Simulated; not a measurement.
Reactions of C$_{2}$H$_{3}$Br$_{3}$ (`CC(Br)(Br)Br`).

Computed with an electronic-structure code on PBE0-D4/def2-TZVP structures; ΔE is electronic, products minus reactants. CCSD(T)/CBS adds triple-zeta CCSD(T) − MP2 to the extrapolated MP2 energy (def2 sets, frozen cores). This one scheme is used for every species, atoms too. Functionals use def2-TZVPP. Open shells (•) are unrestricted, without spin–orbit coupling. Spin–orbit coupling would lower the free atoms: a little for C; clearly for Br. Bonds to Br, Se, Ti are less sure, by a few kJ/mol each and by 10 to 20 or more in all where they break to atoms, as the def2 sets lack core-valence functions. Scalar relativity is left out up to krypton. Each species was taken in one conformer, which may not be the lowest.

| reaction | CCSD/CBS(def2) (kJ/mol) | B2PLYP (kJ/mol) | CCSD(T)/CBS(def2) (kJ/mol) |
| --- | --- | --- | --- |
| `CC(Br)(Br)Br` + `CC(=O)O` → `COC(C)=O` + `BrC(Br)Br` | 60 | 52 | 63 |
| `CC(Br)(Br)Br` + HCl → `ClC(Br)(Br)Br` + CH₄ | 73 | 64 | 69 |
| `CC(Br)(Br)Br` + `[OH][Ti]([F])([Cl])[SeH]` → `C[Se][Ti]([OH])([F])[Cl]` + `BrC(Br)Br` | 20 | 14 | 20 |
| `CC(Br)(Br)Br` → `BrC(Br)Br` + `[CH2]` (triplet) | 441 | 438 | 455 |
| `CC(Br)(Br)Br` → 3 Br• + 2 C• + 3 H• | 2496 | 2490 | 2559 |
| `CC(Br)(Br)Br` + H–F → `FC(Br)(Br)Br` + CH₄ | 69 | 49 | 70 |
| `CC(Br)(Br)Br` + H₂ → `CC(Br)Br` + HBr | -105 | -105 | -95 |

Largest T1 diagnostic: 0.023, for `[OH][Ti]([F])([Cl])[SeH]`.

Wall-clock times of runs on species here: PBE0-D4/def2-TZVP vibrational analysis (13 runs), 0.15 s to 2.2 min each. They ran on 2 to 4 threads of various AMD EPYC and Arm Neoverse processors (where recorded), plus one NVIDIA H100 GPU for 2 of the runs. Some shared hosts and GPUs; development build.
